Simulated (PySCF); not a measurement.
NICS in rings of unrelated molecules.

NICS is the negative of the GIAO shielding at a point without a nucleus: at the ring centre (0) and 1 Å above and below it (1); zz is the component along the ring normal. Level: GIAO PBE0/pcSseg-1 (PySCF, non-relativistic, gas phase) on the GFN2-xTB geometries, one conformer each. Atom numbers follow the mapped SMILES.

Problem. Order these rings by mean NICS(1)zz, lowest (most negative) first (ppm).
A. ring C3–C4–C5–C6–C7–C8–C9–C10 in `[H]\[N:1]=[CH:2]/[C:3]1=[CH:4]/[CH:5]=[CH:6]\[CH:7]=[CH:8]/[CH:9]=[CH:10]\1`
B. ring C5–C6–C7–C8–C9–N10 in `[CH2:1]=[CH:2]/[CH:3]=[CH:4]/[c:5]1[cH:6][cH:7][cH:8][cH:9][n:10]1`
C. ring C3–C4–O5–C6–C7–C9 in `[CH:1]#[C:2][c:3]1[cH:4][o:5][cH:6][c:7]([F:8])[c:9]1=[O:10]`
D. ring C2–O3–C4–C5 in `[O:1]=[C:2]1[O:3][CH:4]=[C:5]1[CH2:6][O:7][CH2:8][F:9]`
E. ring C4–C5–C6–C7–C8–C9 in `[CH3:1][C:2]#[C:3][c:4]1[cH:5][cH:6][cH:7][cH:8][c:9]1[NH2:10]`
F. ring C2–C3–C4–C5–Si10 in `[Cl:1][C:2]1=[CH:3][CH:4]=[C:5]([C:6]([Cl:7])([Cl:8])[Cl:9])[SiH2:10]1`
G. ring C3–C4–C5–O7–C8 in `[CH3:1][O:2][C@H:3]1[CH:4]=[C:5]([F:6])[O:7][C:8]1=[O:9]`

Solution. B (-25.1), E (-23.2), C (-7.9), G (-0.8), A (4.0), F (5.6), D (8.7).

```
                       SMILES                                                           ring  NICS(0)  NICS(1)  NICS(1)zz   HOMA  rms pucker (Å)  ring atoms with four or more neighbours
             C=C/C=C/c1ccccn1              6-membered ring with N; formal bonds all aromatic     -6.0    -10.2      -25.1   0.99            0.00                                        0
                CC#Cc1ccccc1N               6-membered carbocycle; formal bonds all aromatic     -8.1     -9.9      -23.2   0.98            0.00                                        0
             C#Cc1cocc(F)c1=O  6-membered ring with O; bonds drawn aromatic by RDKit's count     -2.7     -4.8       -7.9  -0.06            0.00                                        0
          CO[C@H]1C=C(F)OC1=O        5-membered ring with O; formal bonds 1 double, 4 single     -3.1     -2.4       -0.8      –            0.00                                        1
   [H]\N=C/C1=C/C=C\C=C/C=C\1         8-membered carbocycle; formal bonds 4 double, 4 single      1.1     -2.7        4.0  -0.23            0.42                                        0
ClC1=CC=C(C(Cl)(Cl)Cl)[SiH2]1       5-membered ring with Si; formal bonds 2 double, 3 single      1.4     -1.0        5.6      –            0.00                                        1
                O=C1OC=C1COCF        4-membered ring with O; formal bonds 1 double, 3 single      1.7      0.7        8.7  -1.61            0.01                                        0
```

NICS(0) gives another order. The isotropic NICS(1) gives another order. Over the 5 rings with a HOMA value its correlation coefficient with NICS(1)zz is -0.93. HOMA uses Krygowski's 1993 parameters; it is left out where a ring has a four-coordinate atom, a triple bond, no multiple bond or a kind of bond without parameters. NICS(1) and NICS(1)zz are means over the two faces.

Run times: 7 timed runs behind this (PBE0/pcSseg-1 NMR shielding; inputs of 13 to 19 atoms) needed 24 to 57 s of wall time each (median 51 s), on one thread of various AMD EPYC and Arm Neoverse processors (where recorded). Some hosts were shared with other jobs, which can slow a run.
